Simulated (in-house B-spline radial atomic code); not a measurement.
RPA and G0W0 on BLYP: Og7+

Configuration [Rn] 5f14 6d10 7s1, highest spin, mean-field start BLYP. Computed with an all-electron radial atomic-structure program (B-spline basis): all electrons, scalar-relativistic (spin-free one-electron X2C), finite nucleus, each spin shell either full or empty, empty states to l = 9 with an (l + 1/2)⁻⁴ tail; G0W0 by contour deformation at full frequency.

The configuration is carried over from the isoelectronic series.

Without the two-electron picture change, the correlation of inner shells comes somewhat too large for so heavy an element.

Command:
```bash
python run_gw.py task.json out
```
Settings (radii: box in bohr, nucleus in fm):
```
Z                        118
electrons                111
configuration            [Rn] 5f14 6d10 7s1
hamiltonian              x2c
method                   b88,lyp
lmax                     9
rms_radius               6.13519
spin_polarised           True
box_radius               8.41
intervals                65
```

Cost of the run: 24 s on 1 thread of Arm Neoverse N1 (shared host).

Energies (hartree):

| term | value |
| --- | --- |
| mean-field total | -54321.00882 |
| Hartree-Fock functional on these orbitals | -54296.68863 |
| direct second order | -12.653 |
| second-order exchange | 3.0316 |
| SOSEX correction | 2.8931 |

**Question.** What is the RPA correlation energy, and what remains with SOSEX?

**Answer.** RPA gives -11.274 hartree (-2.76 eV per electron); RPA + SOSEX gives -8.3809, and the second-order doubles -9.6213 hartree (no singles). RPA lacks exchange-type terms and so overcorrelates at short range.

Quasi-particle levels (eV):

```csv
level,occupied,mean field,Σx - vxc,Σc,QP weight,G0W0
7s up,yes,-101.06,-5.25,?,?,?
6d down,yes,-112.73,-8.59,-0.63,0.904,-121.96
6d up,yes,-113.27,-9.09,-0.43,0.887,-122.79
7s down,no,-100.12,8.59,-3.00,0.967,-94.53
```

G0W0 = mean field + (Σx - vxc) + Σc, with Σc (partial-wave tail included) taken at the quasi-particle energy. Only the outer levels were computed. Levels of low weight are left out.

**Question.** Where does G0W0 put 7s up?

**Answer.** At -108.22 eV, with Σc = -1.91 eV and a quasi-particle weight of 0.964.
